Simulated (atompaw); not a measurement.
Nd (Z = 60): variants of one PAW (atompaw) potential

Base potential:

* Element: neodymium
* Generator: atompaw 4.2.0.5
* Type: PAW
* Functional: PBEsol
* Relativity: scalar-relativistic
* Frozen core: [Xe]
* Valence charge: 6
* Reference configuration: 4f4 5d0 6s0 6p0 (charge +2)
* Partial waves: 6s (bound, empty): rc 3.00 bohr; 6s channel at 1.7 Ry: rc 2.95 bohr; 6p (bound, empty): rc 3.00 bohr; 6p channel at 2.25 Ry: rc 3.00 bohr; 5d (bound, empty): rc 3.00 bohr; 5d channel at -0.5 Ry: rc 3.00 bohr; 4f (bound): rc 1.10 bohr; 4f channel at 0.05 Ry: rc 1.10 bohr
* Local potential: troulliermartins scheme with l = 4 at 0 Ry, radius 2.60 bohr
* Core correction: smooth core density matched at 2.70 bohr
* Augmentation charge: gaussian compensation charge, radius 2.30 bohr; PAW radius 3.00 bohr; waves and projectors: custom polynom2 7 10 vanderbiltortho

All-electron outer shells of the reference configuration (PBEsol, scalar-relativistic, ld1.x):

```tsv
shell	level (eV)	outermost node (bohr)	outermost maximum (bohr)
5s	-53.46	0.72	1.32
5p	-35.00	0.77	1.50
4f	-14.60	–	0.67
5d	-13.51	0.88	2.10
6s	-13.23	1.75	3.34
6p	-9.48	2.05	4.03
```

Cutoffs, loose and tight: the cutoffs (Ry, on a coarse ladder) from which the occupation-weighted sum of valence levels, in a spherical-Bessel basis at the reference potential, stays within 10 and 1 mRy of its value at 400 Ry. They see the waves, projectors and local potential, not the compensation charge or the core. A dash means not determined.

A true bound ghost makes a file unfit for plane-wave use even where its test errors are small: the radial tests pick states by their node count and pass the ghost by.

Cutoffs are not given where the Bessel-basis levels miss the radial ones by over 6 mRy, ghosts where they miss by over 20 mRy; a channel whose overlap is not positive is not tested.

```csv
change,outcome,"cutoff, loose","cutoff, tight",bound ghosts
base,generated,–,–,not determined
wave 4f (bound): rc 1.10 bohr becomes 4f (bound): rc 1.60 bohr,generated,230 Ry,over 300 Ry,"s, p"
"local potential vpsmatchnc scheme with l = 4 at 0 Ry, radius 2.60 bohr",generated,–,–,not determined
reference 4f4 5d0 6s2 6p0,failed: atompaw: The overlap operator has at least one negative eigenvalue!,–,–,–
"augmentation gaussian compensation charge, radius 2.30 bohr; PAW radius 3.00 bohr; waves and projectors: custom rrkj gramschmidtortho",failed: atompaw: The overlap operator has at least one negative eigenvalue!,–,–,–
core correction smooth core density matched at 2.46 bohr,generated,–,–,not determined
"augmentation gaussian compensation charge, radius 2.08 bohr; PAW radius 3.00 bohr; waves and projectors: custom polynom2 7 10 vanderbiltortho",generated,–,–,not determined
functional PBE,generated,–,–,not determined
"all radii scaled by about 1.30 (s 3.90, p 3.90, d 3.90, f 1.42 bohr); local potential troulliermartins scheme with l = 4 at 0 Ry, radius 3.38 bohr; augmentation gaussian compensation charge, radius 2.98 bohr; PAW radius 3.90 bohr; waves and projectors: custom polynom2 7 10 vanderbiltortho; core correction smooth core density matched at 3.50 bohr",generated,over 300 Ry,over 300 Ry,none
```

What comes out with this change to the base: core [Kr] 4d10, valence charge 14; reference 4f3.5 5s2 5p6 5d0.5 6s2 6p0; waves now 5s (bound): rc 2.75 bohr; 6s (bound): rc 2.25 bohr; 5p (bound): rc 2.00 bohr; 6p (bound): rc 2.70 bohr; 5d (bound): rc 3.00 bohr; 5d channel at 0.65 Ry: rc 3.00 bohr; 4f (bound): rc 1.70 bohr; 4f channel at 0.9 Ry: rc 1.70 bohr; local potential troulliermartins scheme with l = 4 at 0 Ry, radius 2.20 bohr; core correction smooth core density matched at 2.25 bohr; augmentation gaussian compensation charge, radius 2.50 bohr; PAW radius 3.00 bohr; waves and projectors: custom polynom2 7 10 vanderbiltortho?

outcome: generated; cutoff, loose: 140 Ry; cutoff, tight: 300 Ry; bound ghosts: s.

Run times: 10 timed runs behind this (2 unconverged or failed) lasted 8 to 19 s of wall time each (median 8.7 s), on one thread (processor not recorded).
